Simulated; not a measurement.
Reactions of CH4BGaO, SMILES `[GaH2][CH]1BO1`.

Gas-phase electronic energies from the program, PBE0-D4/def2-TZVP geometries. CCSD(T)/CBS is the MP2 limit (def2-TZVPP, def2-QZVPP) plus CCSD(T) − MP2 in def2-TZVPP, frozen cores. This one scheme is used for every species, atoms too. Functionals use def2-TZVPP. Open shells (•) are unrestricted, without spin–orbit coupling. Spin–orbit coupling would lower the free atoms: a little for B, C, O; clearly for Ga. For Ga, Ge, Se outer-core shells are correlated without core-valence functions, so the limit isn't a true one: a few kJ/mol of doubt a bond, and 10 to 20 or more in all where bonds break to atoms. Scalar relativity is left out up to krypton. Each species was taken in one conformer, which may not be the lowest. Close contacts that the SMILES don't draw, and that count in the energies: Ga···O 2.10 Å in `[CH3][Al]([OH])[Se][GaH2]`; Ga···S 2.53 Å in `S[PH][GaH2]`.

| reaction | ωB97X-V (kJ/mol) | revPBE-D4 (kJ/mol) |
| --- | --- | --- |
| `[GaH2][CH]1BO1` + H₂Se → `[SeH]C1BO1` + `[GaH3]` | 32 | 28 |
| `[GaH2][CH]1BO1` + H₂Se → `[GaH2][SeH]` + `B1CO1` | -122 | -118 |
| `[GaH2][CH]1BO1` + CH₃NH₂ → `C[NH][GaH2]` + `B1CO1` | -62 | -58 |
| `[GaH2][CH]1BO1` + `[CH3][Al]([OH])[SeH]` → `[CH3][Al]([OH])[Se][GaH2]` + `B1CO1` | -158 | -146 |
| `[GaH2][CH]1BO1` → B• + C• + Ga• + 4 H• + O• | 2738 | 2713 |
| `[GaH2][CH]1BO1` + H–F → `FC1BO1` + `[GaH3]` | 46 | 57 |
| `[GaH2][CH]1BO1` + `PS` → `S[PH][GaH2]` + `B1CO1` | -62 | -72 |
| `[GaH2][CH]1BO1` + `O[SiH](S)Cl` → `S[SiH](Cl)[O][GaH2]` + `B1CO1` | -101 | -90 |
| `[GaH2][CH]1BO1` + `[SiH3][GeH3]` → `[SiH3][GeH2][GaH2]` + `B1CO1` | -47 | -50 |

(1) Give the CCSD(T)/CBS values in the same order. (Estimate.)

Largest T1 diagnostic: 0.016, for `B1CO1`.

Answers

(1) The program gave: 39, -122, -62, -158, 2720, 72, -68, -97, -48 kJ/mol.

Wall-clock times of runs on species here (2 to 11 atoms): revPBE-D4/def2-TZVPP single point (18 runs), 0.15 to 7.5 s each on 2 to 4 threads, plus one NVIDIA H100 GPU for one of the runs; PBE0-D4/def2-TZVP vibrational analysis (18 runs), 1.2 s to 3.2 min each on 2 to 4 threads, plus one NVIDIA H100 GPU for 2 of the runs. They ran on various AMD EPYC, Arm Neoverse and Intel Xeon processors (where recorded). Some hosts and some GPUs were shared, so the times are rough. The program was a development build.
